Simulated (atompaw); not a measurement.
# Plane-wave convergence, PAW (atompaw) potential for Am

| Quantity | Value |
| --- | --- |
| Element | americium (Am) |
| Generator | atompaw 4.2.0.5 |
| Type | PAW |
| Functional | PBE |
| Relativity | scalar-relativistic |
| Frozen core | [Xe] 4f14 5d10 6s2 |
| Valence charge | 15 |
| Reference configuration | 5f7 6p6 6d0 7s2 7p0 |
| Partial waves | 7s (bound): rc 3.00 bohr; 7s channel at 0.05 Ry: rc 3.00 bohr; 6p (bound): rc 2.80 bohr; 7p (bound, empty): rc 3.00 bohr; 6d (bound, empty): rc 3.00 bohr; 6d channel at 0.45 Ry: rc 3.00 bohr; 5f (bound): rc 1.40 bohr; 5f channel at 0.55 Ry: rc 3.00 bohr |
| Local potential | troulliermartins scheme with l = 4 at 1 Ry, radius 2.95 bohr |
| Core correction | smooth core density matched at 1.60 bohr |
| Augmentation charge | besselshape compensation charge, radius 2.80 bohr; PAW radius 3.00 bohr; waves and projectors: custom polynom2 7 10 vanderbiltortho |

The pseudo-atom Hamiltonian at the reference potential is diagonalised in spherical Bessel functions j_l(qr) that vanish at 20 bohr, with q² up to the cutoff. All-electron valence levels (Ry): 7s -0.2850, 6p -1.6801, 7p -0.0688, 6d -0.0864, 5f -0.1859.

Question: How do the lowest levels (Ry) of each channel move with the cutoff, and are there ghosts?

Answer:

```tsv
cutoff (Ry)	s #1	s #2	s #3	p #1	p #2	d #1	f #1	f #2	Σ f·Δε (mRy)
8	-2.8383	-0.2847	0.0017	-1.6493	-0.0680	-0.0794	0.0958	0.2082	2126.0
18	-3.0932	-0.2849	0.0017	-1.6766	-0.0687	-0.0858	0.0958	0.2077	1961.4
35	-3.0941	-0.2849	0.0017	-1.6798	-0.0687	-0.0863	-0.0919	0.0960	628.7
55	-3.0942	-0.2850	0.0017	-1.6800	-0.0687	-0.0864	-0.1171	0.0960	450.4
90	-3.0942	-0.2850	0.0017	-1.6801	-0.0687	-0.0864	-0.1310	0.0960	352.8
140	-3.0942	-0.2850	0.0017	-1.6801	-0.0687	-0.0864	-0.1400	0.0960	289.7
230	-3.0942	-0.2850	0.0017	-1.6801	-0.0687	-0.0864	-0.1659	0.0959	108.3
400	-3.0942	-0.2850	0.0017	-1.6801	-0.0687	-0.0864	-0.1814	0.0959	0.0
```

Result: ghost state, extra bound levels that the all-electron valence spectrum of the same l lacks: s at -42.1 eV (a true bound ghost makes a file unfit for plane-wave use); 10 mRy is reached at over 300 Ry and 1 mRy at over 300 Ry.

Cost: the atompaw run behind this took 11 s (wall time) on one thread (processor not recorded).
